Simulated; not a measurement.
Values are calculated unless marked as measured or tabulated.
Ca IV, 17 electrons, occupied as [Ne] 3s2 3p5 (the NIST ground configuration). Level of theory: Dirac Kohn-Sham, LDA (Slater exchange, VWN5 correlation), spin-unpolarised, spherical densities, point nucleus; open shells are shared between the two j in proportion to 2j + 1 (a radial shooting solver on a logarithmic mesh with Libxc functionals).

Normalised radial functions P(r) = r R(r) (large component), r in bohr:

r           2s1/2   2p3/2    3p3/2
0.005839   0.2690  0.0081   0.0029
0.007423   0.3301  0.0129   0.0047
0.009513   0.4038  0.0208   0.0075
0.01209    0.4849  0.0327   0.0118
0.01537    0.5732  0.0511   0.0184
0.0197     0.6664  0.0803   0.0289
0.02504    0.7493  0.1230   0.0443
0.03184    0.8105  0.1859   0.0669
0.0408     0.8291  0.2798   0.1005
0.05186    0.7772  0.4067   0.1456
0.06593    0.6278  0.5756   0.2051
0.08449    0.3466  0.7960   0.2813
0.1074    -0.0531  1.0451   0.3641
0.1365    -0.5496  1.3051   0.4433
0.175     -1.0860  1.5392   0.4977
0.2224    -1.5114  1.6735   0.4921
0.2828    -1.7236  1.6619   0.3960
0.3624    -1.6451  1.4704   0.1798
0.4606    -1.3115  1.1404  -0.1326
0.5856    -0.8562  0.7515  -0.4914
0.7444    -0.4428  0.4058  -0.8039
0.954     -0.1669  0.1658  -0.9727
1.213     -0.0458  0.0511  -0.9330
1.542     -0.0082  0.0108  -0.7260
1.976     -0.0008  0.0013  -0.4421
2.511     0.0000  0.0001  -0.2090
3.193     0.0000  0.0000  -0.0715
4.091     0.0000  0.0000  -0.0155
5.201     0.0000  0.0000  -0.0021

2s1/2: eigenvalue -448.75 eV, 1 radial node at r = 0.104 bohr, <r> = 0.365 bohr, 90 % of the charge inside 0.569 bohr. 2p3/2: eigenvalue -369.12 eV, 0 radial nodes, <r> = 0.329 bohr, 90 % of the charge inside 0.543 bohr. 3p3/2: eigenvalue -59.569 eV, 1 radial node at r = 0.419 bohr, <r> = 1.21 bohr, 90 % of the charge inside 1.84 bohr.

Time and hardware: the run behind this took 0.11 s on one thread (processor not recorded).
